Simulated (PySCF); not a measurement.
Screening by computed properties: pick the candidate that meets the target.

All species are isolated and taken at one optimised geometry, non-relativistic unless stated. Electronic properties by PySCF.

Dipoles, sizes and rotational constants follow the conformer. The torsions of the flexible species, by atom-mapped SMILES:
- `[cH:1]1[cH:2][cH:3][c:4](-[c:5]2[cH:6][cH:7][cH:8][n:9][n:10]2)[cH:11][cH:12]1`: C3–C4–C5–C6 180°
- `[CH2:1]=[C:2]([CH3:3])[C@@H:4]1[CH2:5][SiH2:6][C@H:7]1[S:8][SiH3:9]`: C1–C2–C4–C5 67°, Si6–C7–S8–Si9 -169°
- `[CH2:1]=[C:2]1[CH2:3][C@@:4]1([CH2:5][Cl:6])[CH2:7][CH2:8][CH3:9]`: C3–C4–C5–Cl6 76°, C3–C4–C7–C8 143°, C4–C7–C8–C9 -176°
- `[F:1][SiH2:2][C:3]#[C:4][C@H:5]([SiH3:6])[CH:7]1[CH2:8][CH2:9][CH2:10]1`: C4–C5–C7–C8 -170°

Task: Wanted: HOMO–LUMO gap above 6.7 eV (PBE0/pcSseg-1) and smallest rotational constant below 0.6 GHz (GFN2-xTB), at GFN2-xTB geometries. Which candidate meets both?
A. `c1ccc(-c2cccnn2)cc1`
B. `C=C(C)[C@@H]1C[SiH2][C@H]1S[SiH3]`
C. `F[SiH2]C#C[C@H]([SiH3])C1CCC1`
D. `C=C1C[C@@]1(CCl)CCC`

Result: C. Computed values:
| species | HOMO–LUMO gap | smallest rotational constant |
| --- | --- | --- |
| c1ccc(-c2cccnn2)cc1 | 4.95 eV | 0.487 GHz |
| C=C(C)[C@@H]1C[SiH2][C@H]1S[SiH3] | 6.34 eV | 0.556 GHz |
| F[SiH2]C#C[C@H]([SiH3])C1CCC1 | 7.00 eV | 0.352 GHz |
| C=C1C[C@@]1(CCl)CCC | 7.68 eV | 0.680 GHz |

Cost: 4 timed runs behind this (PBE0/pcSseg-1 NMR shielding; inputs of 20 to 23 atoms) needed 58 s to 2.7 min of wall time each, on one thread of various Arm Neoverse and Intel Xeon processors (where recorded). Some hosts were shared, so the times are rough.
